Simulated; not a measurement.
Reactions of `[F][Al]([F])[SeH]`.

Program: an electronic-structure code. Geometries: PBE0-D4/def2-TZVP. ΔE: electronic, gas phase. CBS: MP2 limit from def2 TZ/QZ plus the TZ coupled-cluster correction, frozen cores. This one scheme is used for every species, atoms too. No spin–orbit coupling; open shells (•) take unrestricted orbitals. Spin–orbit coupling would lower the free atoms: a little for Al, F; clearly for Se. For Br, Se outer-core shells are correlated without core-valence functions, so the limit isn't a true one: a few kJ/mol of doubt a bond, and 10 to 20 or more in all where bonds break to atoms. Scalar relativity is left out up to krypton. One conformer a species, not always the lowest.

| reaction | CCSD/CBS(def2) (kJ/mol) |
| --- | --- |
| `[F][Al]([F])[SeH]` → Al• + 2 F• + H• + Se• | 1811 |
| `[F][Al]([F])[SeH]` + HBr → `[F][Al]([F])[Br]` + H₂Se | -36 |
| `[F][Al]([F])[SeH]` + H₂O → `[OH][Al]([F])[SeH]` + H–F | 48 |
| `[F][Al]([F])[SeH]` + CH₃OH → `OC[SeH]` + `[F][AlH][F]` | 154 |
| `[F][Al]([F])[SeH]` + `COCF` → `COC(F)[SeH]` + `[F][AlH][F]` | 171 |
| `[F][Al]([F])[SeH]` + `NCBO` → `NCB(O)[SeH]` + `[F][AlH][F]` | 73 |
| `[F][Al]([F])[SeH]` → `[F][Al][F]`• + `[SeH]`• | 371 |
| `[F][Al]([F])[SeH]` + `FC1O[SiH2]1` → `FC1([SeH])O[SiH2]1` + `[F][AlH][F]` | 160 |
| `[F][Al]([F])[SeH]` + CH₃NH₂ → `C[NH][Al]([F])[F]` + H₂Se | 27 |
| `[F][Al]([F])[SeH]` + `C#CC` → `C#CC[SeH]` + `[F][AlH][F]` | 173 |

**Question.** Give the CCSD(T)/CBS values in the same order. (An estimate is asked.)

**Answer.** The calculation gave: 1843, -35, 47, 151, 168, 71, 378, 156, 27, 171 kJ/mol.

Largest T1 diagnostic: 0.018, for Al•.

Wall times of runs on species here (2 to 11 atoms): PBE0-D4/def2-TZVP relaxation (22 runs), 0.76 to 69 s each; PBE0-D4/def2-TZVP vibrational analysis (19 runs), 0.8 s to 3.8 min each. They ran on 2 to 4 threads of various AMD EPYC and Arm Neoverse processors (where recorded). Some hosts were shared, and the program was a development build.
